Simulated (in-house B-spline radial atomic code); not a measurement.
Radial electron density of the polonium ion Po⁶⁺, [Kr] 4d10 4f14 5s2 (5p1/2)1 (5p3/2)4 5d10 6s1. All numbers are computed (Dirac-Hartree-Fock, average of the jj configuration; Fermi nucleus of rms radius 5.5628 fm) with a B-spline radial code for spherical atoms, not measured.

Columns: r (bohr), 4πr²n(r) (electrons per bohr), bar.

```
0.000367    3.192 #
0.000456    4.466 #
0.000566    6.203 ##
0.000703    8.574 ##
0.000873    11.77 ###
 0.00108    15.94 ####
 0.00135    21.71 ######
 0.00167    28.82 ########
 0.00208    38.08 ###########
 0.00258    49.23 ##############
  0.0032    62.36 ##################
 0.00397    77.07 ######################
 0.00493    92.45 ##########################
 0.00613    106.9 ##############################
 0.00761    118.1 #################################
 0.00945    124.1 ###################################
  0.0117    123.6 ###################################
  0.0146    117.8 #################################
  0.0181    111.3 ###############################
  0.0225    110.6 ###############################
  0.0279    120.9 ##################################
  0.0346    139.9 #######################################
   0.043    156.3 ############################################
  0.0534    156.3 ############################################
  0.0663    139.8 #######################################
  0.0823    126.3 ####################################
   0.102    134.1 ######################################
   0.127    149.9 ##########################################
   0.158      139 #######################################
   0.196    103.7 #############################
   0.243    86.48 ########################
   0.302    98.73 ############################
   0.375    99.52 ############################
   0.465    70.64 ####################
   0.578    40.36 ###########
   0.717    28.83 ########
   0.891    25.01 #######
    1.11    17.84 #####
    1.37    9.706 ###
    1.71    3.891 #
    2.12    1.248 
    2.63   0.2899 
    3.27  0.04064 
    4.06 0.002862 
    5.04 7.988e-05 
    6.25 7.104e-07
```

On this grid the curve has 4 maxima, near 0.00945, 0.043, 0.127, 0.375 bohr.

The 5p3/2 radial function P(r) = rR(r), positive near the nucleus, with its small component Q(r) (sign convention: Q ≈ (P' + κP/r)/2c):

```tsv
r (bohr)	P	Q
0.000873	0.001486	-0.0002339
0.00135	0.003339	-0.0005265
0.00208	0.007368	-0.001165
0.0032	0.01594	-0.002529
0.00493	0.03368	-0.005376
0.00761	0.06846	-0.01105
0.0117	0.1295	-0.02131
0.0181	0.2217	-0.03795
0.0279	0.3135	-0.05838
0.043	0.3037	-0.07086
0.0663	0.04877	-0.05385
0.102	-0.3675	-0.001407
0.158	-0.3525	0.04025
0.243	0.3898	0.01535
0.375	0.5692	-0.02488
0.578	-0.5834	-0.0114
0.891	-1.232	0.01139
1.37	-0.6299	0.008081
2.12	-0.1005	0.001336
3.27	-0.003764	4.891e-05
```

The run behind this needed 1.2 s of wall time on one thread (processor not recorded).
